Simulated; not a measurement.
Input:
A basis named .json is the Basis Set Exchange file of that set.

Input:
```yaml
crystal:
  periodic: [false, false, false]
  atoms:
    - {symbol: Al, position_ang: [0.51373138, -0.10586590, 0.27596507]}
    - {symbol: C, position_ang: [-0.06661567, 1.32950840, -0.95262906]}
    - {symbol: H, position_ang: [-0.92803417, 1.84076126, -0.51366780]}
    - {symbol: H, position_ang: [-0.38376505, 0.87718242, -1.89651772]}
    - {symbol: H, position_ang: [0.71765315, 2.05903835, -1.15229376]}
    - {symbol: F, position_ang: [-0.63162976, -1.26419730, 0.63230086]}
basis:
  gaussian:
    orbitals: cc-pV_D+d_Z.json
magnetization: {spin_polarized: true, initial_magnetization: 1}
correlation: {method: ccsd_t, electrons: outside_noble_gas}
```

Q: Which total energy does the run end on?

A: -381.44257 Eh (CCSD(T)/cc-pV(D+d)Z). The basis has 66 functions.

It need not be the lowest isomer of its formula.
